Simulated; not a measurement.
PBE against PBE0 for Mo(O)F3. Each level is taken at its own relaxed geometries (where no basis is named, def2-TZVP with def2 ECPs; DFT functionals carry a dispersion term only where D3 is named).

The structure compared is the lowest at PBE0 among those that both levels reach and that pass the checks made (modes over 15 cm⁻¹, clear bonding, no singlet with degenerate open orbitals and, where defined, T1 under 0.022 for singlets or 0.03 for open shells and <S²> within 0.1 of the pure value). Its geometry at PBE0:

```xyz
5

Mo     0.0388     0.1522    -0.0534
O      1.0861     0.5090    -1.2765
F      0.8957    -0.9820     1.1311
F     -1.1356    -1.1368    -0.6714
F     -0.8852     1.4575     0.8703
```
Charge 0, spin multiplicity 2.

```tsv
quantity	PBE	r2SCAN	B3LYP (VWN5)	PBE0	PBE − PBE0
quartet above doublet (kcal/mol)	81.7	74.9	73.3	72.5	+9.2
mean F–Mo bond of the doublet (Å)	1.869	1.856	1.863	1.849	+0.020
mean O–Mo bond of the doublet (Å)	1.674	1.664	1.662	1.649	+0.025
highest mode of the doublet (cm⁻¹)	1030	1064	1067	1096	-66
harmonic zero-point energy of the doublet (kcal/mol)	5.50	5.67	5.65	5.76	-0.25
```

Energy differences are electronic, without zero-point terms. Open shells are unrestricted. Only some starts were tried; other isomers or loose complexes may lie lower. Modes are matched by rank, not by symmetry. The multiplicity alone is fixed; the levels may sit in different spatial states. 

PBE0 is itself an approximate functional, so these are differences between two approximations. Differences are taken before rounding.
Like structures have the same bonds, angles within 12° and torsions within 30°; open shells and d-metal species must also agree within 0.045 Å and 12 % in the top mode, and such a diatomic may not be both longer by over 0.015 Å and stiffer by over 3 % at one level, to screen out the grossest mismatches of electronic state.
Spin–orbit coupling is left out, which matters for heavy atoms.
Bonds are judged by distance (1.2 times the sum of covalent radii, 1.32 for bridging hydrogen, 1.5 where pieces are held stiffly; atoms across a flat four-ring of two O, N, S or halogen bridges, and doubly bridged s-block atoms, are not joined).
